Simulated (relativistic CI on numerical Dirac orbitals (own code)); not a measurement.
Forbidden transitions in Sg CI

Calculated at this level of theory: Dirac-Coulomb-Breit CI, orbitals from a KLI potential per configuration, a model potential for QED, unscaled Slater integrals (own radial code, finite nucleus).

CI space (outside the closed core 1s2): 2s²2p², 2s2p³, 2p⁴, 2s²2p3s, 2s²2p3p, 2s²2p3d, 2p³3s, 2p³3p, 2s2p²3s, 2p³3d, 2s2p²3p, 2s²2p4s, 2s2p²3d, 2s²2p4p, 2s²2p4d, 2s²2p4f, 2s²3s², 2s²3s3p, 2s²3s3d, 2s²2p5s, 2s²3p², 2s²2p5p, 2s²2p5d, 2s²2p5f, 2s²2p5g, 2s²3p3d, 2s²3d², 2s2p3s², 2s2p²4s, 2s2p²4p, 2s2p3s3p, 2s2p²4d, 2s2p²4f, 2s2p3s3d, 2s2p3p², 2s2p3p3d. Levels of other configurations are missing.

| λ vac (Å) | Lower | Upper | Type | A (s⁻¹) | log gf |
| --- | --- | --- | --- | --- | --- |
| 0.3159 | 2s²2p² ³P0 [1] | 2s²2p5f ³F2 [172] | E2 | 3.90e+13 | -2.54 |
| 0.3412 | 2s²2p² ³P0 [1] | 2s2p²4d ³D2 [86] | E2 | 2.59e+13 | -2.65 |
| 0.3438 | 2s²2p² ³P0 [1] | 2s²2p4f ³F2 [80] | E2 | 5.21e+13 | -2.34 |
| 0.3449 | 2s²2p² ³P1 [2] | 2s²2p4p ³D3 [223] | E2 | 5.14e+12 | -3.19 |
| 0.3465 | 2s²2p² ³P0 [1] | 2s²2p4p ³D2 [73] | E2 | 7.21e+12 | -3.19 |
| 0.3996 | 2s²2p² ³P1 [2] | 2s²2p5f ³D3 [174] | E2 | 3.28e+13 | -2.26 |
| 0.3997 | 2s²2p² ¹D2 [3] | 2s²2p5f ³G4 [173] | E2 | 3.82e+13 | -2.08 |
| 0.4147 | 2s²2p² ³P1 [2] | 2s2p²3d ³D3 [149] | E2 | 8.68e+13 | -1.80 |
| 0.4149 | 2s²2p² ¹D2 [3] | 2s2p²3d ³F4 [147] | E2 | 9.33e+13 | -1.66 |
| 0.4152 | 2s2p³ ³P°2 [4] | 2p³3d ³F°4 [161] | E2 | 1.36e+14 | -1.50 |
| 0.4159 | 2s²2p² ¹D2 [3] | 2s2p²3d ¹P1 [144] | E2 | 1.30e+14 | -1.99 |
| 0.4159 | 2s²2p² ¹D2 [3] | 2s2p²3d ³P0 [143] | E2 | 1.61e+14 | -2.38 |
| 0.4164 | 2s²2p² ¹D2 [3] | 2s2p²3d ¹D2 [141] | E2 | 1.42e+14 | -1.73 |
| 0.4167 | 2s²2p² ³P0 [1] | 2s2p²3d ³D2 [39] | E2 | 1.71e+14 | -1.65 |
| 0.4176 | 2s²2p² ¹D2 [3] | 2s2p²3d ⁵D4 [133] | E2 | 4.83e+12 | -2.94 |
| 0.4220 | 2s²2p² ³P1 [2] | 2s2p²3d ³D1 [127] | E2 | 8.25e+13 | -2.18 |
| 0.4220 | 2s2p³ ³P°2 [4] | 2p³3d ³P°0 [156] | E2 | 1.36e+14 | -2.44 |
| 0.4222 | 2s²2p² ³P1 [2] | 2s2p²3d ³F2 [124] | E2 | 4.12e+13 | -2.26 |
| 0.4223 | 2s2p³ ³P°2 [4] | 2p³3d ³D°1 [151] | E2 | 1.24e+14 | -2.00 |
| 0.4223 | 2s²2p² ¹D2 [3] | 2s2p²3d ³G3 [126] | E2 | 3.83e+13 | -2.14 |
| 0.4224 | 2s2p³ ³P°2 [4] | 2p³3d ³F°3 [150] | E2 | 5.84e+13 | -1.96 |
| 0.4225 | 2s2p³ ³P°2 [4] | 2p³3d ³D°2 [148] | E2 | 9.26e+13 | -1.91 |
| 0.4243 | 2s²2p² ¹D2 [3] | 2s2p²3d ³G4 [113] | E2 | 9.97e+13 | -1.62 |
| 0.4246 | 2s²2p² ³P1 [2] | 2s2p²3d ⁵F3 [110] | E2 | 7.04e+13 | -1.88 |
| 0.4246 | 2s²2p² ³P0 [1] | 2s2p²3d ³D2 [35] | E2 | 1.02e+14 | -1.86 |
| 0.4246 | 2s2p³ ¹P°1 [5] | 2p³3d ³F°3 [150] | E2 | 7.72e+13 | -1.84 |
| 0.4247 | 2s2p³ ¹P°1 [5] | 2p³3d ³D°2 [148] | E2 | 4.31e+13 | -2.23 |
| 0.4314 | 2s²2p² ¹D2 [3] | 2s²2p3p ³P2 [95] | E2 | 1.21e+13 | -2.77 |
| 0.4320 | 2s²2p² ³P1 [2] | 2s²2p3p ³D3 [93] | E2 | 9.96e+12 | -2.71 |
| 0.4322 | 2s²2p² ¹D2 [3] | 2s²2p3p ¹P1 [94] | E2 | 1.51e+13 | -2.90 |
| 0.4322 | 2s²2p² ¹D2 [3] | 2s²2p3p ³D3 [93] | E2 | 6.76e+12 | -2.88 |
| 0.4340 | 2s²2p² ³P0 [1] | 2s²2p3p ³D2 [28] | E2 | 1.36e+13 | -2.72 |
| 0.4343 | 2s2p³ ³P°2 [4] | 2s2p²3p ³F°4 [103] | E2 | 1.27e+13 | -2.49 |
| 0.4445 | 2s²2p² ³P1 [2] | 2s²2p4f ³D3 [82] | E2 | 5.11e+13 | -1.97 |
| 0.4447 | 2s²2p² ¹D2 [3] | 2s²2p4f ³G4 [81] | E2 | 5.93e+13 | -1.80 |
| 0.4452 | 2s2p³ ³P°2 [4] | 2s2p²4f ³F°4 [91] | E2 | 6.00e+13 | -1.79 |
| 0.4476 | 2s2p³ ¹P°1 [5] | 2s2p²4f ³F°3 [92] | E2 | 4.85e+13 | -1.99 |
| 0.6104 | 2s²2p² ³P2 [6] | 2s²2p3p ³D3 [93] | E2 | 1.06e+13 | -2.38 |
| 0.6113 | 2s²2p² ¹D2 [3] | 2s²2p3p ³D2 [28] | E2 | 9.23e+12 | -2.59 |
| 0.6118 | 2s2p³ ³P°2 [4] | 2s2p²3p ³P°2 [32] | E2 | 9.10e+12 | -2.59 |
| 0.6120 | 2s2p³ ⁵S°2 [8] | 2s2p²3p ⁵D°3 [101] | E2 | 8.58e+12 | -2.47 |
| 0.6122 | 2s2p³ ³D°3 [9] | 2s2p²3p ³F°4 [103] | E2 | 8.69e+12 | -2.36 |
| 0.6933 | 2s²2p² ³P2 [6] | 2s²2p3p ³D2 [42] | E2 | 1.57e+13 | -2.25 |
| 0.6964 | 2s²2p² ³P1 [2] | 2s²2p3p ³D1 [20] | E2 | 1.12e+13 | -2.61 |
| 0.6969 | 2s²2p² ¹D2 [3] | 2s²2p3p ³D1 [20] | E2 | 1.12e+13 | -2.61 |

Terms are leading LS components. Brackets give the number of a level in order of energy, since labels repeat. The list gives strong lines, with weight on those to low levels, among the lowest 285 of 791 levels, so that lines to higher ones, which can be the strongest, are missing. Levels whose partners in the same complex of configurations lie outside the list can be far off, and so can their lines. Rates are taken at the computed energies, electric ones in the length gauge.

At this charge energies of transitions that change n are usually good to better than 1 %, and those within a shell (Δn = 0) to a few per cent.

LS names give the leading component of a level, which can be under half, so a name can repeat, a term be missing and a line seem to break the LS rules.

Time and hardware: the run behind this took 4.2 s on one thread (processor not recorded).
